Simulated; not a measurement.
The structure below was handed to an optimiser as a first guess. [C3H9O2Si]+ (intended: bonds 9 C–H, 2 C–O, 1 C–Si, 2 O–Si), torsions set: C1-O2-Si3-C4 = 0 deg, C4-Si3-O5-C6 = 0 deg.

```xyz
15

C     -2.4879    -1.5872    -0.0004
O     -1.1084    -1.2650    -0.0874
Si    -0.0610    -0.0995    -0.0197
C     -0.3157     1.7260     0.2702
O      1.4419    -0.4760    -0.2049
C      2.7724     0.0172    -0.2476
H     -3.0894    -0.8767    -0.5631
H     -2.6107    -2.5859    -0.4162
H     -2.7934    -1.5855     1.0445
H      0.1688     2.3203    -0.5044
H     -1.3719     1.9930     0.2899
H      0.1238     2.0345     1.2191
H      3.4124    -0.8233    -0.5128
H      3.0559     0.4058     0.7296
H      2.8631     0.8024    -0.9966
```
Charge +1, spin multiplicity 1.

**Question.** Describe the outcome of relaxing it with PBE0/def2-TZVP, restricted as run.

**Answer.** After 30 energy evaluations the energy has fallen by 0.162 eV and the intended bonds are there. The end point (C1): very flat minimum (lowest mode 18 cm⁻¹; its symmetry is not resolved). The set torsions now read 0, 0°.

Final geometry:
```xyz
15

C     -2.4235    -1.4757     0.1447
O     -1.0047    -1.2735     0.0825
Si     0.0188    -0.0996    -0.0005
C     -0.4447     1.6604    -0.0377
O      1.5004    -0.5882    -0.0417
C      2.8145    -0.0155    -0.1131
H     -2.9572    -0.5252     0.1338
H     -2.7062    -2.0781    -0.7160
H     -2.6364    -2.0177     1.0637
H      0.0294     2.1510    -0.8926
H     -1.5266     1.7825    -0.1051
H     -0.0861     2.1516     0.8725
H      3.2911    -0.4010    -1.0120
H      3.3625    -0.3441     0.7675
H      2.7687     1.0732    -0.1457
```

Another start of this set ends 0.119 eV lower at this level (same bonds; that end against this one: another conformation, C–O–Si–O torsions 0/180° against 180°; Cs). Bonds are judged by distance (1.2 times the sum of covalent radii, 1.32 for bridging hydrogen, 1.5 where pieces are held stiffly; atoms across a flat four-ring of two O, N, S or halogen bridges, and doubly bridged s-block atoms, are not joined).
